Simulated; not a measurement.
Species: Cf1.25+. Configuration: [Rn] 5f(up 5, down 5) 7s(up 0.75, down 0) (fractional occupations, a model configuration). Calculated with a radial shooting solver on a logarithmic mesh with Libxc functionals: scalar-relativistic Kohn-Sham, PBEsol, spin-polarised, spherical densities, point nucleus.

Normalised radial functions P(r) = r R(r), r in bohr:

r,6s down
0.000963,0.0822
0.001556,0.1062
0.002495,0.1296
0.004032,0.1440
0.006464,0.1311
0.01036,0.0670
0.01675,-0.0625
0.02685,-0.1949
0.04339,-0.1566
0.06957,0.1488
0.1124,0.2607
0.1802,-0.2668
0.289,-0.1985
0.467,0.5869
0.7487,-0.2516
1.21,-1.0627
1.94,-0.4989
3.135,-0.0601
5.026,-0.0014
8.057,0.0000

6s down: eigenvalue -64.873 eV, 5 radial nodes at r = 0.0136, 0.0570, 0.147, 0.321, 0.688 bohr, <r> = 1.30 bohr, 90 % of the charge inside 1.85 bohr.

The run behind this took 0.55 s (wall time) on one thread (processor not recorded).
